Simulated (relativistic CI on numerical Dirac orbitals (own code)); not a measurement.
Line list: Electric-dipole lines, Sg XLI

Computed by Dirac-Coulomb-Breit CI, orbitals from a KLI potential per configuration, model QED (radiative potential, 1s self-energy scaled to tabulated hydrogen-like ionisation energies), unscaled Slater integrals (own radial code, finite nucleus).

Configurations in the expansion (outside the closed core [Kr] 4d10): 4f14 5s2 5p4, 4f14 5s 5p5, 4f14 5s2 5p3 5d, 4f14 5p6, 4f14 5s2 5p3 5f, 4f14 5s 5p4 5d, 4f14 5s2 5p3 5g, 4f14 5s 5p4 5f, 4f14 5s2 5p2 5d 5f, 4f14 5s 5p4 5g, 4f13 5s2 5p5, 4f14 5p5 5d, 4f14 5s2 5p3 6s, 4f14 5s 5p3 5d2, 4f14 5s2 5p3 6p, 4f14 5p5 5f, 4f14 5s2 5p2 5f 6s, 4f14 5p5 6s, 4f14 5s 5p3 5d 6s, 4f14 5s 5p4 6s, 4f14 5s2 5p3 6d, 4f13 5s2 5p4 5d, 4f14 5s2 5p2 5d2, 4f14 5s2 5p 5d3, 4f14 5s2 5p 5d2 5f, 4f14 5s 5p2 5d3, 4f14 5s2 5p 5d2 5g, 4f14 5s 5p2 5d2 5f, 4f14 5p4 5d2, 4f14 5p3 5d3, 4f14 5p3 5d2 5f, 4f14 5p3 5d2 5g, 4f14 5s2 5p2 6s2, 4f14 5s2 5p 5d 6s2, 4f14 5s2 5p 5f 6s2, 4f14 5s 5p2 5d 6s2, 4f14 5s2 5p 5g 6s2, 4f14 5s 5p2 5f 6s2. Double excitations out of closed p, d and f shells are left out; levels of such configurations are missing from the list, as are those of other unlisted configurations, and high levels can miss mixing partners. These lack a partner that the ground configuration has and come out too high: 4f13 5s2 5p4 5d, 4f14 5s 5p4 5g, 4f14 5s2 5p3 6s, 4f14 5s2 5p3 6p, 4f14 5s 5p4 6s.

| λ vac (Å) | Lower | Upper | A (s⁻¹) | gf | Branching (%) |
| --- | --- | --- | --- | --- | --- |
| 35.996 | 4f14 5s2 5p3 5d 3F°_3 [6] | 4f14 5s2 5p2 5d2 3D_2 [89] | 4.21e+12 | 4.09e+00 | 64.2 |
| 36.003 | 4f14 5s2 5p3 5d 3F°_3 [6] | 4f14 5s2 5p2 5d2 3F_3 [88] | 7.28e+12 | 9.90e+00 | 88.6 |
| 36.045 | 4f14 5s2 5p3 5d 3F°_4 [8] | 4f14 5s2 5p2 5d2 3D_3 [119] | 5.29e+12 | 7.21e+00 | 94.9 |
| 36.163 | 4f14 5s2 5p2 5d2 1G_4 [24] | 4f14 5s2 5p 5d3 1G°_4 [352] | 5.70e+12 | 1.01e+01 | 75.2 |
| 36.308 | 4f14 5s2 5p3 5d 3D°_2 [10] | 4f14 5s2 5p2 5d2 1F_3 [121] | 4.80e+12 | 6.64e+00 | 90.9 |
| 36.318 | 4f14 5s2 5p3 5d 3F°_4 [8] | 4f14 5s2 5p2 5d2 3F_4 [115] | 5.67e+12 | 1.01e+01 | 99.1 |
| 36.337 | 4f14 5s2 5p3 5d 3F°_4 [8] | 4f14 5s2 5p2 5d2 3G_5 [113] | 4.86e+12 | 1.06e+01 | 99.6 |
| 36.351 | 4f14 5s2 5p4 3P_2 [1] | 4f14 5s2 5p3 5d 3P°_1 [29] | 6.01e+12 | 3.57e+00 | 98.0 |
| 36.447 | 4f14 5s2 5p3 5d 3D°_3 [11] | 4f14 5s2 5p2 5d2 3F_3 [129] | 5.20e+12 | 7.25e+00 | 84.2 |
| 36.449 | 4f14 5s2 5p4 3P_2 [1] | 4f14 5s2 5p3 5d 3P°_2 [28] | 5.29e+12 | 5.27e+00 | 100.0 |
| 36.473 | 4f14 5s2 5p4 1S_0 [2] | 4f14 5s2 5p3 5d 3D°_1 [30] | 5.31e+12 | 3.17e+00 | 99.4 |
| 36.533 | 4f14 5s2 5p4 3P_2 [1] | 4f14 5s2 5p3 5d 3D°_3 [27] | 4.89e+12 | 6.85e+00 | 100.0 |
| 36.711 | 4f14 5s2 5p3 5d 3D°_3 [11] | 4f14 5s2 5p2 5d2 3F_4 [128] | 4.47e+12 | 8.12e+00 | 87.5 |
| 36.862 | 4f14 5s2 5p4 1D_2 [9] | 4f14 5s2 5p3 5d 1F°_3 [111] | 3.78e+12 | 5.39e+00 | 100.0 |
| 42.623 | 4f14 5s2 5p2 5d2 3F_2 [15] | 4f14 5s 5p3 5d2 3G°_3 [217] | 3.61e+12 | 6.89e+00 | 96.9 |
| 55.737 | 4f14 5s2 5p3 5d 3F°_3 [6] | 4f14 5s2 5p3 5f 3G_4 [45] | 1.29e+12 | 5.40e+00 | 94.7 |
| 62.165 | 4f14 5s2 5p3 5d 3F°_4 [8] | 4f14 5s2 5p3 5f 3G_5 [50] | 8.45e+11 | 5.38e+00 | 100.0 |
| 62.674 | 4f14 5s2 5p3 5d 3D°_3 [11] | 4f14 5s2 5p3 5f 3F_4 [54] | 1.58e+12 | 8.39e+00 | 82.6 |
| 63.706 | 4f14 5s2 5p4 1D_2 [9] | 4f14 5s2 5p3 5d 1F°_3 [48] | 1.50e+12 | 6.37e+00 | 97.6 |
| 64.560 | 4f14 5s2 5p4 3P_2 [1] | 4f14 5s2 5p3 5d 3D°_3 [11] | 1.17e+12 | 5.13e+00 | 100.0 |

Terms are leading LS components. Brackets give the number of a level in order of energy, since labels repeat. The list gives strong lines, with weight on those to low levels, without lines whose two gauges differ by over a factor of 2.5, among the lowest 400 of 9325 levels, so that lines to higher ones, which can be the strongest, are missing. Levels whose partners in the same complex of configurations lie outside the list can be far off, and so can their lines. Rates are taken at the computed energies, electric ones in the length gauge.

At this charge energies of transitions that change n are usually good to better than 1 %, and those within a shell (Δn = 0) to a few per cent.

LS names give the leading component of a level, which can be under half, so a name can repeat, a term be missing and a line seem to break the LS rules.

Time and hardware: the run behind this took 20 s (wall time) on one thread of Arm Neoverse V2. The host was shared, so the time is rough.
